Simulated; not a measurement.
The numbers below are computed, except where a source is named.
Task: Np, configuration [Rn] 5f4 6d1 7s2. Code: a radial shooting solver on a logarithmic mesh with Libxc functionals. Model: scalar-relativistic Kohn-Sham, PBE, spin-polarised, spherical densities, finite nucleus; open shells are filled with parallel spins first (spin-orbit coupling, left out, can overturn this in heavy ions); Fermi nuclear charge, rms radius 5.7436 fm. Some entries of the table are withheld. Estimate them.

orbital,occ.,eigenvalue (Ry),r(max) (bohr)
1s down,1,-8748.130,0.007973
1s up,1,-8748.130,0.007973
2s up,1,-1642.729,0.04752
2s down,1,-1642.727,0.04752
2p up,3,-1360.647,0.04071
2p down,3,-1360.646,0.04071
3s up,1,-416.3440,0.1346
3s down,1,-416.3163,0.1346
3p up,3,-338.1995,0.1375
3p down,3,-338.1705,0.1375
3d up,5,-271.2761,0.1125
3d down,5,-271.2534,0.1125
4s up,1,-106.8413,0.2994
4s down,1,-106.8227,0.2995
4p up,3,-81.30756,0.3205
4p down,3,-81.29215,0.3205
4d up,5,-55.91904,0.3234
4d down,5,-55.90211,0.3235
4f up,7,-29.15629,0.2804
4f down,7,-29.12928,0.2805
5s up,1,-23.93745,0.6210
5s down,1,-23.84426,0.6204
5p up,3,-16.01271,0.6905
5p down,3,-15.88841,0.6895
5d up,5,-7.74443,0.7796
5d down,5,-7.58730,0.7776
6s up,1,-3.72683,1.317
6s down,1,-3.55018,1.319
6p up,3,-1.81744,(1)
6p down,3,-1.66909,(2)
5f up,4,-0.37558,(3)
7s up,1,(4),3.378
7s down,1,(5),3.499
5f down,0,-0.20534,(6)
6d up,1,-0.19517,2.328
6d down,0,-0.11905,2.428

Result: 
(1) 6p up r(max) (bohr): 1.574
(2) 6p down r(max) (bohr): 1.582
(3) 5f up r(max) (bohr): 1.019
(4) 7s up eigenvalue (Ry): -0.33420
(5) 7s down eigenvalue (Ry): -0.28386
(6) 5f down r(max) (bohr): 1.017

Timing: the run behind this took 0.44 s of wall time on one thread (processor not recorded).
